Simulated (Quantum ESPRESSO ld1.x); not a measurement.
Species: Cd3+. Configuration: [Kr] 4d9.

All-electron calculation, scalar-relativistic Kohn-Sham, LDA (Slater exchange, Perdew-Zunger correlation), spin-polarised, spherical densities, point nucleus, Latter tail correction; open shells are filled with parallel spins first. Program: ld1.x of Quantum ESPRESSO 7.5.

Energy parts (eV):
part                      energy
electron-nucleus      -366067.27
Hartree                 59906.85
exchange-correlation    -4028.42

Orbitals (lengths in bohr, moments of r in powers of bohr; r(max) is where P^2 peaks):
| orbital | occ. | eigenvalue (eV) | <r^4> | <r^2> | r(max) |
|---|---|---|---|---|---|
| 1s up | 1 | -26531.3 | 4.077e-06 | 0.001252 | 0.01970 |
| 1s down | 1 | -26531.3 | 4.077e-06 | 0.001252 | 0.01970 |
| 2s up | 1 | -3972.06 | 0.0007196 | 0.02047 | 0.1113 |
| 2s down | 1 | -3971.85 | 0.0007196 | 0.02047 | 0.1113 |
| 2p up | 3 | -3570.24 | 0.0005156 | 0.01612 | 0.08900 |
| 2p down | 3 | -3570.07 | 0.0005156 | 0.01612 | 0.08900 |
| 3s up | 1 | -770.376 | 0.03323 | 0.1474 | 0.3243 |
| 3s down | 1 | -770.228 | 0.03321 | 0.1473 | 0.3243 |
| 3p up | 3 | -638.570 | 0.03535 | 0.1484 | 0.3173 |
| 3p down | 3 | -638.409 | 0.03533 | 0.1484 | 0.3173 |
| 3d up | 5 | -431.684 | 0.03320 | 0.1335 | 0.2654 |
| 3d down | 5 | -431.473 | 0.03317 | 0.1334 | 0.2654 |
| 4s up | 1 | -142.911 | 1.124 | 0.8664 | 0.7933 |
| 4s down | 1 | -142.165 | 1.125 | 0.8663 | 0.7930 |
| 4p up | 3 | -103.800 | 1.678 | 1.036 | 0.8421 |
| 4p down | 3 | -103.053 | 1.685 | 1.037 | 0.8418 |
| 4d up | 5 | -47.5467 | 5.660 | 1.747 | 0.9671 |
| 4d down | 4 | -46.8783 | 5.825 | 1.767 | 0.9676 |

The highest occupied level is 4d down at -46.878 eV. The density falls to 0.001 e/bohr^3 at r = 3.10 bohr. Summed over all electrons, <r^2> = 26.41 bohr^2, which gives a Langevin (diamagnetic) susceptibility term of -20.9 x 10^-6 cm^3/mol. Spin moment in Bohr magnetons: 1.

Cost: the calculation behind this took 1.4 s (wall time) on one thread (processor not recorded).
